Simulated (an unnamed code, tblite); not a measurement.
Removing and adding an electron: Ti(OEt)2(NMe2)2 (C₈H₂₂N₂O₂Ti). Charge 0, multiplicity 1. Geometry: r2SCAN-D4/def2-SVP. The unnamed code, gas phase; energy differences of separate SCF runs; the oxidised species was run as a doublet alone; the reduced species was run as a doublet alone.

```tsv
atom	x (Å)	y (Å)	z (Å)
Ti1	-0.0019	0.2865	-0.0211
O2	0.9899	-0.8349	0.9828
C3	1.7428	-2.0114	1.0532
C4	1.2931	-3.0464	0.0330
H5	2.8153	-1.7717	0.9030
H6	1.6561	-2.4260	2.0780
H7	1.8963	-3.9650	0.1143
H8	0.2342	-3.3111	0.1917
H9	1.3896	-2.6480	-0.9899
O10	0.7047	1.9480	-0.1572
C11	1.5576	2.8979	0.4127
C12	1.6233	2.7628	1.9257
H13	2.5735	2.7939	-0.0203
H14	1.2013	3.9104	0.1364
H15	2.3043	3.5104	2.3638
H16	0.6229	2.9031	2.3666
H17	1.9802	1.7576	2.2034
N18	-1.7377	0.3263	0.7371
C19	-2.2859	-0.6084	1.6880
C20	-2.6266	1.4126	0.3982
H21	-2.5858	-0.1067	2.6324
H22	-1.5429	-1.3809	1.9382
H23	-3.1915	-1.1163	1.2931
H24	-2.1363	2.1111	-0.2996
H25	-3.5565	1.0482	-0.0870
H26	-2.9318	1.9932	1.2944
N27	-0.2045	-0.4157	-1.7778
C28	0.8398	-0.1652	-2.7437
C29	-1.2800	-1.2255	-2.2906
H30	1.3251	-1.1036	-3.0896
H31	1.6232	0.4806	-2.3126
H32	0.4504	0.3500	-3.6475
H33	-2.0611	-1.3555	-1.5260
H34	-1.7513	-0.7656	-3.1857
H35	-0.9300	-2.2351	-2.5977
```

The xTB rows come from tblite.

Q: Estimate orbital energies and vertical ionisation energies and electron affinities at: GFN1-xTB; GFN2-xTB; PBE-D4/def2-SVP; PBE0-D4/def2-SVP.

A: 
```
           level  −HOMO (eV)  vertical IE (eV)  −LUMO (eV)  vertical EA (eV)  HOMO–LUMO gap (eV)  IE − EA (eV)                       remarks
        GFN1-xTB        9.83             12.30        8.06              5.48                1.77          6.83                             –
        GFN2-xTB        8.45             11.07        6.15              3.49                2.30          7.58                             –
 PBE-D4/def2-SVP        4.47              6.84        1.43             -0.96                3.04          7.80  HOMO above zero (-1 doublet)
PBE0-D4/def2-SVP        5.75              7.22        0.53             -0.68                5.23          7.90  HOMO above zero (-1 doublet)
```

   A HOMO above zero means that the electron is unbound at that level or that self-interaction error raises the level; the energy of removing that electron tells which. Raw xTB energy differences between charge states are shifted by several eV; the methods need an empirical correction for them. Sets without diffuse functions give affinities that are too small. A negative affinity means that the extra electron isn't bound; its size then hangs on the basis.

Wall-clock times with 35 atoms in the input: PBE-D4/def2-SVP single point in the unnamed code (3 runs), 6.5 to 17 s each on 4 threads; PBE0-D4/def2-SVP single point in the unnamed code (3 runs), 13 to 47 s each on 4 threads. They ran on AMD EPYC 7B13. Each time covers all that its run computed. The hosts were shared, so the times are rough. The unnamed code was a development build.
